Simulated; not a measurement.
Consider the substitution at a C–Si bond: `C[Si](C)(S)S` + `O[Si]Cl` → `CO[Si]Cl` + `C[SiH](S)S`.

Isolated molecules relaxed with PBE0-D4/def2-TZVP; ΔE leaves out vibrations. CCSD(T)/CBS is the MP2 limit (def2-TZVPP, def2-QZVPP) plus CCSD(T) − MP2 in def2-TZVPP, frozen cores. This one scheme is used for every species. DFT in def2-TZVPP. One conformer a species, not always the lowest.

```
             level  ΔE (kJ/mol)  difference from CCSD(T)/CBS
            PBE-D4         94.0                         -5.7
            B97M-V         97.5                         -2.2
      CAM-B3LYP-D4         90.5                         -9.2
            B2PLYP         91.7                         -8.0
           r2SCANh         97.1                         -2.6
RPA@PBE/def2-TZVPP         88.1                        -11.6
      MP2/def2-SVP         86.0                        -13.7
     CCSD/def2-SVP         77.0                        -22.7
    MP2/def2-TZVPP        103.9                          4.2
SCS-MP2/def2-QZVPP         97.1                         -2.6
       CCSD(T)/CBS         99.7                            0
```

Largest T1 diagnostic among the species: 0.014.

The D4 term adds +4.5 kJ/mol with B3LYP and +2.7 kJ/mol with PBE0; it sums over pairs of atoms, weighted by their polarisabilities, and B3LYP, whose exchange is more repulsive, gets the larger term. In def2-TZVPP, CCSD(T) changes the Hartree–Fock value by +14.5 kJ/mol (the triples alone add +0.9 kJ/mol) and MP2 changes it by +21.8 kJ/mol. Leaving LDA and LC-ωPBE aside and taking each functional with its dispersion term where it has one, the values, not all of them listed here, spread over 12.0 kJ/mol, from BLYP-D4 to PBE-QIDH.

B3LYP here is the variant with VWN-RPA as its local correlation; programs differ in this.

CCSD(T)/CBS has its own doubt, a few kJ/mol and more with outer-core shells, so smaller differences from it don't rank the levels.

Wall-clock times of runs on species here (4 to 13 atoms): BLYP-D4/def2-TZVPP single point (4 runs), 0.85 to 4 s each; CAM-B3LYP-D4/def2-TZVPP single point (4 runs), 1.4 to 7.5 s each; MP2/def2-QZVPP single point (3 runs), 15 to 48 s each; PBE0-D4/def2-TZVP vibrational analysis (4 runs), 26 s to 4 min each. They ran on 2 to 4 threads of AMD EPYC 9R45 or Arm Neoverse V1 (where recorded). Some hosts were shared, so the times are rough. The program was a development build.
